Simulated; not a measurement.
A set of 12 reactions (substitution), with CCSD(T)/CBS values in kJ/mol:

```json
{"reaction": "`CC1=CC(C)=[O+][Ti-]([OH])([OH])([OH])[O]1` + `OB(O)F` → `CC1=CC(C)=[O+][B-](O)(F)O1` + `[OH][Ti]([OH])([OH])[OH]`", "ΔE": "50.0"}
{"reaction": "`SC1NBO1` + H–F → `FC1NBO1` + H₂S", "ΔE": "-1.1"}
{"reaction": "`N=C(O)CO` + CH₃NH₂ → `CNC(=N)O` + CH₃OH", "ΔE": "-10.5"}
{"reaction": "`CC([SiH3])[SiH2]F` + H–F → `CC(F)[SiH3]` + `F[SiH3]`", "ΔE": "106.4"}
{"reaction": "`C[O][GeH]([F])[O]C` + `C[S][Zn][SH]` → `C[S][Zn][S]C` + `C[O][GeH]([OH])[F]`", "ΔE": "-32.2"}
{"reaction": "`C[Si](O)(F)[SiH3]` + `[NH2][Zn][SH]` → `C[S][Zn][NH2]` + `O[SiH](F)[SiH3]`", "ΔE": "79.8"}
{"reaction": "`OC(=S)S` + H₂Se → `OC(=S)[SeH]` + H₂S", "ΔE": "1.7"}
{"reaction": "`[AlH2][O]CCCl` + HI → `ClCCI` + `[OH][AlH2]`", "ΔE": "-52.5"}
{"reaction": "`CSC(C)S` + `N[SiH3]` → `CC(S)N[SiH3]` + CH₃SH", "ΔE": "19.0"}
{"reaction": "`C=C(N)Br` + `N[SiH3]` → `C=C(Br)N[SiH3]` + NH₃", "ΔE": "-10.5"}
{"reaction": "`B/N=C\\Cl` + `CCO` → `B/N=C\\OCC` + HCl", "ΔE": "-24.2"}
{"reaction": "`CCOCC` + `CCS` → `CCSCC` + `CCO`", "ΔE": "-30.0"}
```

Isolated molecules relaxed with PBE0-D4/def2-TZVP; ΔE leaves out vibrations. CBS: MP2 limit from def2 TZ/QZ plus the TZ coupled-cluster correction, frozen cores. This one scheme is used for every species. Double bonds are as drawn, so ΔE can hold a change between cis and trans. DFT in def2-TZVPP. def2 core potentials past Kr. For Br, Ge, I, Se, Ti outer-core shells are correlated without core-valence functions, which leaves a few kJ/mol of doubt a bond. Scalar relativity is left out up to krypton. One conformer a species, not always the lowest.

Task: Give the mean, mean absolute and largest difference (level minus CCSD(T)/CBS, kJ/mol) for: PBE-D4, r2SCAN-D4, PBE0-D4, ωB97M-V, PBE, PBE0, HF/def2-TZVPP, MP2/def2-TZVPP, SCS-MP2/def2-TZVPP, CCSD/def2-TZVPP, HF/def2-QZVPP, MP2/def2-QZVPP, SCS-MP2/def2-QZVPP, CCSD/CBS(def2). (An estimate is asked.)

Result: the program gave:
```csv
level,mean,mean absolute,largest
PBE-D4,-2.3,5.0,-12.6
r2SCAN-D4,-2.0,6.0,-14.0
PBE0-D4,-1.6,4.6,-13.2
ωB97M-V,-1.4,6.1,-13.5
PBE,-3.0,7.5,-19.9
PBE0,-2.2,6.8,-16.8
HF/def2-TZVPP,-2.1,15.1,-37.7
MP2/def2-TZVPP,-0.7,3.5,9.5
SCS-MP2/def2-TZVPP,-1.4,2.9,-5.9
CCSD/def2-TZVPP,-0.5,5.6,-11.8
HF/def2-QZVPP,-2.2,15.2,-37.6
MP2/def2-QZVPP,-0.5,5.0,12.0
SCS-MP2/def2-QZVPP,-1.2,1.7,-4.4
CCSD/CBS(def2),-0.2,1.9,-4.3
```

The largest T1 diagnostic in the set is 0.024, for `[OH][Ti]([OH])([OH])[OH]` (customary mark 0.02).

CCSD(T)/CBS is a level of theory with its own doubt, and the functionals carry their triple-zeta basis error, so these figures describe this set and don't rank the functionals.

Wall times of runs on species here (2 to 21 atoms): PBE-D4/def2-TZVPP single point (44 runs), 0.2 to 13 s each on 2 to 4 threads, plus one NVIDIA H100 GPU for 4 of the runs; B97M-V/def2-TZVPP single point (34 runs), 0.45 to 21 s each on 2 to 4 threads, plus one NVIDIA H100 GPU for 3 of the runs; MP2/def2-QZVPP single point (28 runs), 4.7 to 55 s each on 2 to 4 threads, plus one NVIDIA H100 GPU for 4 of the runs; PBE0-D4/def2-TZVP vibrational analysis (32 runs), 1.2 s to 5 min each on 2 to 4 threads, plus one NVIDIA H100 GPU for one of the runs. They ran on various AMD EPYC, Arm Neoverse and Intel Xeon processors (where recorded). Some hosts and some GPUs were shared, so the times are rough. The program was a development build.
